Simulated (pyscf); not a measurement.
Multi-bond step: H₂B–CH₂–CH₂–CH₃ (SMILES BCCC) → H₂B–CH(CH₃)–CH₃ (SMILES BC(C)C)

Gas phase, singlet surface, charge 0. Bonds broken: B1–H2, B1–C7, H3–C6. Bonds formed: B1–H3, B1–C6, H2–C7. Structures and frequencies: ωB97X-D3(BJ)/def2-SVP in PySCF. Correlated levels are frozen-core, on RHF or UHF. ΔMP2 is the change of the MP2 total energy from the triple- to the quadruple-zeta basis.

Transition state (Å):

```xyz
13

B     -0.8213    -0.6829     1.2630
H      0.1494    -1.2112     1.7985
H     -1.0381    -1.3191     0.2556
H     -1.6946    -0.4991     2.0823
C     -0.6071     0.9315    -1.0428
C     -0.6116     0.9634     0.4650
C      0.4849     0.6298     1.2368
H     -0.3891     1.9400    -1.4332
H      0.1571     0.2383    -1.4239
H     -1.5839     0.6176    -1.4377
H     -1.3957     1.5650     0.9329
H      0.5695     0.9631     2.2731
H      1.4021     0.2636     0.7675
```

One imaginary mode, 134i cm⁻¹; descent along it reached the two sides named, in the forms told below.

```
bond   change  reactant side (Å)  saddle  product side
-----  ------  -----------------  ------  ------------
B1–H2  breaks              1.212   1.228         1.997
B1–C7  breaks              1.552   1.852         2.150
H3–C6  breaks              1.124   2.331         2.395
B1–H3   forms              1.943   1.211         1.213
B1–C6   forms              2.146   1.841         1.553
H2–C7   forms              2.398   1.954         1.118
```

Electronic energies relative to the reactant's lowest minimum found (eV):

```tsv
level	barrier	reaction energy	reverse barrier
ωB97X-D3(BJ)/def2-TZVP	0.97	+0.05	0.92
PBE/def2-TZVP	0.62	+0.06	0.56
r²SCAN/def2-TZVP	0.72	+0.06	0.67
B3LYP-D3(BJ)/def2-TZVP	0.89	+0.05	0.84
PBE0-D3(BJ)/def2-TZVP	0.78	+0.05	0.73
M06-2X/def2-TZVP	0.85	+0.05	0.80
ωB97M-D3(BJ)/def2-TZVP	0.89	+0.05	0.84
HF/def2-TZVP	1.54	+0.09	1.45
MP2/def2-QZVPP	0.86	+0.04	0.83
CCSD/def2-TZVPP	1.04	+0.05	0.99
CCSD(T)/def2-TZVPP	0.92	+0.04	0.88
CCSD(T)/def2-TZVPP + ΔMP2(QZVPP)	0.93	+0.05	0.88
```

With CCSD(T)/def2-TZVPP + ΔMP2(QZVPP) energies and thermal terms (ideal gas, 1 atm, RRHO with modes under 100 cm⁻¹ raised to 100, one conformer, R ln 2 for chiral ones without a mode under 150 cm⁻¹), in eV:

```
T (K)   ΔH‡   ΔG‡     ΔH     ΔG
-----  ----  ----  -----  -----
298    0.86  0.90  +0.04  +0.06
600    0.84  0.94  +0.04  +0.07
900    0.82  1.00  +0.04  +0.09
1200   0.80  1.06  +0.04  +0.10
```

On the reactant side the end of the descent was not relaxed to a minimum, so the distances in that column are not those of the lowest minimum of H₂B–CH₂–CH₂–CH₃. On the product side the descent ends in a point that may be a rotor saddle (no frequency run), 0.08 eV over the lowest minimum found and 0.84 eV under the saddle at ωB97X-D3(BJ)/def2-TZVP. This saddle turned up in a search for another step; its sides and bond changes are read from the two ends of the descent. H₂B–CH₂–CH₂–CH₃ lies 0.55 eV over its isomer H₃C–BH–CH₂–CH₃ (electronic energy, ωB97M-D3(BJ)/def2-TZVP). H₂B–CH(CH₃)–CH₃ lies 0.60 eV over its isomer H₃C–BH–CH₂–CH₃ (electronic energy, ωB97M-D3(BJ)/def2-TZVP). This is the saddle that the search found; another between the same sides may lie lower. The CCSD(T) − MP2 part came from the unnamed code, without density fitting, on the same reference.
